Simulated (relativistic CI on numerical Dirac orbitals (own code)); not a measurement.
**Forbidden transitions in Db VII**

These numbers are calculated, not measured: Dirac-Coulomb-Breit CI, orbitals from a KLI potential per configuration, QED by a radiative potential, unscaled Slater integrals (own radial code, finite nucleus).

Configuration list (outside the closed core [Xe] 4f14 5d10): 5f13.6s2.6p6, 5f14.6s2.6p5, 5f13.6s2.6p5.6d, 5f12.6s2.6p6.6d, 5f12.6s2.6p6.7s, 5f13.6s2.6p5.6f, 5f12.6s2.6p6.5g, 5f13.6s2.6p5.7s, 5f12.6s2.6p6.7p, 5f13.6s.6p6.6d, 5f13.6s2.6p5.6g, 5f13.6s2.6p5.7p, 5f14.6s.6p6, 5f12.6s2.6p6.7d, 5f12.6s2.6p6.6f, 5f12.6s2.6p6.8s, 5f12.6s2.6p6.8p, 5f13.6s.6p6.6f, 5f13.6s2.6p5.7d, 5f12.6s2.6p6.7f, 5f13.6s2.6p5.8s, 5f12.6s2.6p6.9s. Double excitations out of closed p, d and f shells are left out; levels of such configurations are missing from the list, as are those of other unlisted configurations, and high levels can miss mixing partners.

```tsv
λ vac (Å)	Lower	Upper	Type	A (s⁻¹)	E lower (eV)	E upper (eV)
420.03	5f13.6s2.6p6 2F°_5/2 [2]	5f14.6s2.6p5 2P°_1/2 [32]	E2	4.75e+04	3.2342	32.7523
488.69	5f14.6s2.6p5 2P°_3/2 [3]	5f14.6s2.6p5 2P°_1/2 [32]	E2	5.08e+04	7.3817	32.7523
488.69	5f14.6s2.6p5 2P°_3/2 [3]	5f14.6s2.6p5 2P°_1/2 [32]	M1	1.34e+05	7.3817	32.7523
1679.6	5f13.6s2.6p6 2F°_7/2 [1]	5f14.6s2.6p5 2P°_3/2 [3]	E2	4.85e+01	0.0000	7.3817
2059.9	5f12.6s2.6p6.6d 2K_15/2 [6]	5f12.6s2.6p6.6d 2L_15/2 [65]	M1	1.22e+02	29.1393	35.1582
3168.8	5f12.6s2.6p6.6d 4G_11/2 [7]	5f12.6s2.6p6.6d 2H_11/2 [39]	M1	4.52e+01	29.2475	33.1602
3374.6	5f12.6s2.6p6.6d 4H_13/2 [17]	5f12.6s2.6p6.6d 4H_13/2 [70]	M1	6.07e+01	31.6479	35.3220
3466.3	5f12.6s2.6p6.6d 4I_15/2 [20]	5f12.6s2.6p6.6d 4H_13/2 [70]	M1	3.81e+01	31.7451	35.3220
3498.6	5f12.6s2.6p6.6d 4F_9/2 [4]	5f12.6s2.6p6.6d 4G_11/2 [18]	M1	1.63e+01	28.1432	31.6871
3525.9	5f12.6s2.6p6.6d 4H_13/2 [17]	5f12.6s2.6p6.6d 4I_13/2 [67]	M1	2.75e+01	31.6479	35.1644
3563.5	5f12.6s2.6p6.6d 2H_11/2 [22]	5f12.6s2.6p6.6d 4H_13/2 [70]	M1	1.71e+01	31.8427	35.3220
3565.5	5f12.6s2.6p6.6d 4G_11/2 [18]	5f12.6s2.6p6.6d 4I_13/2 [67]	M1	1.66e+01	31.6871	35.1644
3604.3	5f12.6s2.6p6.6d 4H_13/2 [17]	5f12.6s2.6p6.6d 2H_11/2 [62]	M1	1.10e+02	31.6479	35.0878
3626.1	5f12.6s2.6p6.6d 4I_15/2 [20]	5f12.6s2.6p6.6d 4I_13/2 [67]	M1	2.76e+02	31.7451	35.1644
3645.8	5f12.6s2.6p6.6d 4G_11/2 [18]	5f12.6s2.6p6.6d 2H_11/2 [62]	M1	6.88e+01	31.6871	35.0878
3689.6	5f12.6s2.6p6.6d 4G_9/2 [9]	5f12.6s2.6p6.6d 2H_11/2 [39]	M1	1.06e+01	29.7998	33.1602
3770.8	5f12.6s2.6p6.6d 4K_17/2 [12]	5f12.6s2.6p6.6d 4K_15/2 [49]	M1	4.11e+02	30.9555	34.2435
3803.4	5f12.6s2.6p6.6d 4I_13/2 [10]	5f12.6s2.6p6.6d 2H_11/2 [39]	M1	8.30e+01	29.9004	33.1602
3820.7	5f12.6s2.6p6.6d 2H_11/2 [22]	5f12.6s2.6p6.6d 2H_11/2 [62]	M1	7.88e+01	31.8427	35.0878
3833.5	5f13.6s2.6p6 2F°_7/2 [1]	5f13.6s2.6p6 2F°_5/2 [2]	M1	2.73e+02	0.0000	3.2342
3876.8	5f12.6s2.6p6.6d 4H_13/2 [17]	5f12.6s2.6p6.6d 4H_11/2 [60]	M1	1.73e+02	31.6479	34.8461
3962.0	5f12.6s2.6p6.6d 2K_15/2 [6]	5f12.6s2.6p6.6d 4K_13/2 [25]	M1	2.99e+02	29.1393	32.2686
3972.4	5f12.6s2.6p6.6d 2I_11/2 [11]	5f12.6s2.6p6.6d 2H_11/2 [39]	M1	6.30e+01	30.0391	33.1602
4030.3	5f12.6s2.6p6.6d 4I_13/2 [10]	5f12.6s2.6p6.6d 2H_11/2 [37]	M1	2.22e+02	29.9004	32.9767
4060.5	5f12.6s2.6p6.6d 4K_13/2 [25]	5f12.6s2.6p6.6d 4H_13/2 [70]	M1	3.06e+01	32.2686	35.3220
4220.6	5f12.6s2.6p6.6d 2I_11/2 [11]	5f12.6s2.6p6.6d 2H_11/2 [37]	M1	2.48e+01	30.0391	32.9767
4344.6	5f12.6s2.6p6.6d 4I_13/2 [10]	5f12.6s2.6p6.6d 4H_13/2 [33]	M1	2.77e+01	29.9004	32.7542
4397.8	5f12.6s2.6p6.6d 4K_13/2 [25]	5f12.6s2.6p6.6d 2H_11/2 [62]	M1	2.55e+01	32.2686	35.0878
4566.5	5f12.6s2.6p6.6d 2I_11/2 [11]	5f12.6s2.6p6.6d 4H_13/2 [33]	M1	5.09e+01	30.0391	32.7542
4757.9	5f12.6s2.6p6.6d 2K_15/2 [6]	5f12.6s2.6p6.6d 4I_15/2 [20]	M1	2.39e+01	29.1393	31.7451
4776.7	5f12.6s2.6p6.6d 4H_13/2 [17]	5f12.6s2.6p6.6d 4K_15/2 [49]	M1	3.33e+01	31.6479	34.2435
4777.4	5f12.6s2.6p6.6d 4G_11/2 [7]	5f12.6s2.6p6.6d 2H_11/2 [22]	M1	1.75e+01	29.2475	31.8427
4828.3	5f12.6s2.6p6.6d 4H_13/2 [33]	5f12.6s2.6p6.6d 4H_13/2 [70]	M1	5.63e+01	32.7542	35.3220
4942.3	5f12.6s2.6p6.6d 2K_15/2 [6]	5f12.6s2.6p6.6d 4H_13/2 [17]	M1	5.65e+01	29.1393	31.6479
4962.6	5f12.6s2.6p6.6d 4I_15/2 [20]	5f12.6s2.6p6.6d 4K_15/2 [49]	M1	1.36e+01	31.7451	34.2435
5082.3	5f12.6s2.6p6.6d 4G_11/2 [7]	5f12.6s2.6p6.6d 4G_11/2 [18]	M1	1.80e+01	29.2475	31.6871
5165.1	5f12.6s2.6p6.6d 4G_11/2 [7]	5f12.6s2.6p6.6d 4H_13/2 [17]	M1	2.63e+01	29.2475	31.6479
6278.0	5f12.6s2.6p6.6d 4K_13/2 [25]	5f12.6s2.6p6.6d 4K_15/2 [49]	M1	3.20e+01	32.2686	34.2435
6383.2	5f12.6s2.6p6.6d 4I_13/2 [10]	5f12.6s2.6p6.6d 2H_11/2 [22]	M1	4.10e+01	29.9004	31.8427
6569.7	5f12.6s2.6p6.6d 4G_9/2 [9]	5f12.6s2.6p6.6d 4G_11/2 [18]	M1	2.25e+01	29.7998	31.6871
6720.9	5f12.6s2.6p6.6d 4I_13/2 [10]	5f12.6s2.6p6.6d 4I_15/2 [20]	M1	2.70e+01	29.9004	31.7451
6826.5	5f12.6s2.6p6.6d 2K_15/2 [6]	5f12.6s2.6p6.6d 4K_17/2 [12]	M1	3.92e+01	29.1393	30.9555
6874.1	5f12.6s2.6p6.6d 2I_11/2 [11]	5f12.6s2.6p6.6d 2H_11/2 [22]	M1	2.25e+01	30.0391	31.8427
7094.7	5f12.6s2.6p6.6d 4I_13/2 [10]	5f12.6s2.6p6.6d 4H_13/2 [17]	M1	1.44e+01	29.9004	31.6479
7706.5	5f12.6s2.6p6.6d 2I_11/2 [11]	5f12.6s2.6p6.6d 4H_13/2 [17]	M1	1.20e+01	30.0391	31.6479
```

Terms are leading LS components. Brackets give the number of a level in order of energy, since labels repeat. The list gives strong lines, with weight on those to low levels, among the lowest 400 of 1601 levels, so that lines to higher ones, which can be the strongest, are missing. Levels whose partners in the same complex of configurations lie outside the list can be far off, and so can their lines. Rates are taken at the computed energies, electric ones in the length gauge.

At this charge configurations can still be misplaced by up to about 7 % of their energy. Levels and lines within the n = 5 or 6 shells can be off by up to 10 % or somewhat more, and those that change n by about 2 %, since core polarisation is missing. Levels that differ in their count of f electrons can be misplaced by several ten thousand cm⁻¹, since the correlation energy of f electrons is missing or only estimated; rates across such gaps can be off by orders of magnitude.

LS names give the leading component of a level, which can be under half, so a name can repeat, a term be missing and a line seem to break the LS rules.

Run time: the calculation behind this needed 2.8 s of wall time on one thread of Intel Xeon 6975P-C (Granite Rapids). The host was shared with other jobs.
